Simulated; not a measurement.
Ta24+, configuration [Kr] 4d9 4f3 5d1 (not the ground configuration). Method: scalar-relativistic Kohn-Sham, PBE, spin-polarised, spherical densities, finite nucleus; open shells are filled with parallel spins first (spin-orbit coupling, left out, can overturn this in heavy ions); Fermi nuclear charge, rms radius 5.3507 fm; computed with a radial shooting solver on a logarithmic mesh with Libxc functionals.

Local quantities along the radius. ELF = 1/(1 + alpha^2) is the electron localisation function; alpha = (tau - tau_W)/tau_unif compares the Pauli kinetic energy density with that of the uniform gas (summed over spins); r v_xc is r times the local exchange-correlation potential of spin up (hartree bohr); s = |grad rho|/(2 (3 pi^2)^(1/3) rho^(4/3)) is the reduced gradient; 4 pi r^2 rho is in e/bohr. tau is taken from the large components.

r (bohr),ELF,alpha,r v_xc,s,4 pi r^2 rho
0.001029,0.999,0.02354,-0.1336,0.8655,7.568
0.00117,0.999,0.02412,-0.1409,0.8130,9.209
0.00134,0.999,0.02490,-0.1499,0.7645,11.31
0.001523,0.999,0.02583,-0.1599,0.7251,13.67
0.001745,0.999,0.02708,-0.1719,0.6892,16.66
0.001983,0.999,0.02853,-0.1848,0.6606,19.98
0.002272,0.999,0.03046,-0.2001,0.6354,24.10
0.002582,0.999,0.03272,-0.2160,0.6162,28.59
0.002958,0.999,0.03573,-0.2346,0.6003,34.05
0.003362,0.998,0.03930,-0.2536,0.5894,39.84
0.003852,0.998,0.04413,-0.2754,0.5821,46.67
0.004413,0.997,0.05040,-0.2987,0.5790,54.09
0.005016,0.997,0.05810,-0.3217,0.5800,61.49
0.005747,0.995,0.06895,-0.3472,0.5853,69.56
0.006531,0.993,0.08274,-0.3716,0.5942,77.04
0.007483,0.990,0.1029,-0.3977,0.6081,84.48
0.008505,0.983,0.1295,-0.4217,0.6251,90.57
0.009744,0.972,0.1702,-0.4459,0.6471,95.60
0.01107,0.951,0.2259,-0.4669,0.6706,98.59
0.01269,0.911,0.3134,-0.4865,0.6961,99.66
0.01442,0.841,0.4349,-0.5020,0.7166,98.69
0.01652,0.722,0.6204,-0.5153,0.7266,95.98
0.01878,0.579,0.8536,-0.5254,0.7138,92.63
0.02151,0.437,1.136,-0.5344,0.6638,89.50
0.02465,0.350,1.363,-0.5451,0.5714,88.35
0.02801,0.332,1.419,-0.5653,0.4611,90.35
0.03209,0.380,1.278,-0.6086,0.3549,96.48
0.03648,0.478,1.044,-0.6694,0.2945,105.7
0.04179,0.603,0.8119,-0.7419,0.2804,117.3
0.0475,0.694,0.6643,-0.8053,0.3045,127.3
0.05441,0.739,0.5947,-0.8589,0.3543,133.7
0.06185,0.726,0.6136,-0.8917,0.4107,133.4
0.07085,0.647,0.7383,-0.9064,0.4634,126.4
0.08053,0.517,0.9674,-0.9051,0.4810,116.3
0.09226,0.387,1.258,-0.9006,0.4335,106.9
0.1057,0.351,1.358,-0.9240,0.3250,103.8
0.1201,0.425,1.164,-1.0000,0.2374,108.2
0.1376,0.574,0.8619,-1.108,0.2223,116.7
0.1564,0.691,0.6680,-1.191,0.2767,121.3
0.1792,0.736,0.5984,-1.229,0.3794,115.7
0.2037,0.683,0.6814,-1.209,0.4958,99.29
0.2334,0.487,1.027,-1.138,0.5910,76.57
0.2652,0.280,1.603,-1.060,0.5434,59.49
0.3039,0.250,1.731,-1.076,0.3155,52.65
0.3454,0.423,1.167,-1.230,0.1822,55.41
0.3957,0.659,0.7197,-1.360,0.2276,59.90
0.4497,0.756,0.5684,-1.416,0.3574,58.01
0.5152,0.752,0.5744,-1.375,0.5445,47.29
0.5903,0.649,0.7359,-1.241,0.7923,31.84
0.6709,0.435,1.140,-1.064,1.097,18.57
0.7686,0.185,2.099,-0.8925,1.461,9.177
0.8736,0.083,3.329,-0.7781,1.710,4.589
1.001,0.064,3.831,-0.6831,1.878,2.355
1.138,0.061,3.908,-0.5786,2.319,1.286
1.303,0.041,4.866,-0.5160,3.490,0.5934
1.481,0.016,7.796,-0.5029,5.763,0.2260
1.697,0.003,16.99,-0.4055,10.90,0.05810
1.929,0.000,46.13,-0.2621,22.05,0.01122
2.21,0.000,180.2,-0.1349,53.09,0.001260
2.511,0.000,887.7,-0.06094,140.1,0.0001012

On this mesh the ELF has minima near r = 0.028, 0.11, 0.30 bohr, which separate the shells, and maxima near 0.054 (0.74), 0.18 (0.74), 0.45 (0.76).

Self-consistent cycle (total energy in hartree, residual of the potential): 1: -15226.48820, 7e+01; 2: -15297.57633, 4e+01; 3: -15340.82372, 1e+00; 4: -15341.04980, 7e-01; 5: -15340.98278, 8e-02; 6: -15340.98185, 1e-02; 7: -15340.98206, 2e-03; 8: -15340.98210, 3e-05; 9: -15340.98210, 1e-05; 10: -15340.98210, 6e-06; 11: -15340.98210, 3e-06; 12: -15340.98210, 1e-07; 13: -15340.98210, 9e-09.

Timing: the calculation behind this needed 0.3 s of wall time on one thread (processor not recorded).
